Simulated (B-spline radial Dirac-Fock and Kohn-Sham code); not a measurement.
## Binding energies of Lr at several levels of theory

System: atomic lawrencium, configuration [Rn] 5f14 7s2 7p1.

The density-functional columns are spherical, spin-unpolarised Dirac-Kohn-Sham results without Breit or QED terms: −ε is minus the orbital energy of the initial state and ΔSCF the difference of two total energies, and "half-occupied" is minus the orbital energy with half an electron removed (Slater transition state). The reference in the last column comes from Dirac-Fock (average of configuration) total-energy differences with a finite nucleus, the Breit interaction including its frequency dependence, and self-energy and vacuum-polarisation corrections. All numbers are from an atomic code on a B-spline grid, in eV; a selection of levels is shown. For the 1s level of heavy atoms much of the gap between ΔSCF and the reference is the Breit and QED part, -1104.4 eV here; for other levels the error of the functional can be larger.

```tsv
level	PBE −ε	PBE ΔSCF	LDA ΔSCF	LDA half-occupied	PBE0 −ε	Dirac-Fock
K (1s)	153253.5	154195.3	154082.5	154084.3	153487.4	152964.5
L1 (2s)	29940.5	30121.8	30102.9	30102.8	30039.9	30099.5
L2 (2p1/2)	29043.0	29287.5	29277.2	29276.9	29122.1	29110.2
L3 (2p3/2)	22213.0	22384.7	22381.8	22381.6	22290.5	22365.3
M1 (3s)	7820.1	7872.4	7867.4	7867.3	7870.9	7942.1
M2 (3p1/2)	7395.6	7453.6	7451.3	7451.1	7439.8	7489.0
M3 (3p3/2)	5776.2	5822.5	5822.0	5821.9	5816.6	5877.8
M4 (3d3/2)	5109.7	5167.0	5167.3	5167.1	5143.7	5185.8
M5 (3d5/2)	4806.2	4859.9	4860.2	4860.1	4839.9	4886.9
N1 (4s)	2118.6	2139.8	2137.6	2137.5	2145.7	2192.6
N2 (4p1/2)	1917.9	1939.5	1938.5	1938.4	1942.1	1980.2
N3 (4p3/2)	1472.5	1490.9	1490.2	1490.1	1494.4	1533.5
N4 (4d3/2)	1157.0	1175.9	1175.9	1175.8	1174.7	1202.5
N5 (4d5/2)	1079.3	1097.5	1097.5	1097.4	1096.6	1124.6
N6 (4f5/2)	663.6	683.3	683.9	683.7	675.5	687.6
N7 (4f7/2)	641.7	661.0	661.5	661.4	653.5	666.1
O1 (5s)	496.9	506.9	507.2	507.1	508.4	527.3
O2 (5p1/2)	412.1	421.9	422.5	422.4	422.0	436.7
O3 (5p3/2)	293.8	302.7	302.5	302.4	303.4	320.4
O4 (5d3/2)	170.0	178.4	178.5	178.4	176.9	187.1
O5 (5d5/2)	152.7	160.9	160.9	160.8	159.4	169.8
O6 (5f5/2)	15.46	22.38	22.57	22.47	18.25	19.71
O7 (5f7/2)	12.81	19.61	19.78	19.68	15.54	17.15
P1 (6s)	72.62	78.92	79.26	79.18	76.53	82.62
P2 (6p1/2)	46.74	52.67	53.06	52.99	49.47	52.44
P3 (6p3/2)	28.29	33.49	33.80	33.74	30.44	32.97
Q1 (7s)	6.50	9.42	9.70	9.66	7.28	7.99
Q2,3 (7p)	2.01	4.02	4.14	4.12	1.74	3.74
```

**Question.** Order the estimates of the K (1s) level by their distance from the Dirac-Fock value, nearest first.
A. PBE0 −ε
B. LDA half-occupied
C. PBE ΔSCF
D. LDA ΔSCF
E. PBE −ε

**Answer.** E (289.0 eV), A (522.9 eV), D (1118.0 eV), B (1119.8 eV), C (1230.8 eV).

An eigenvalue near the reference for a deep level is a cancellation of errors: it lacks relaxation, carries self-interaction and omits Breit and QED terms.

Values without a named source are computed, but for edge energies of neutral atoms, which are taken from tables.
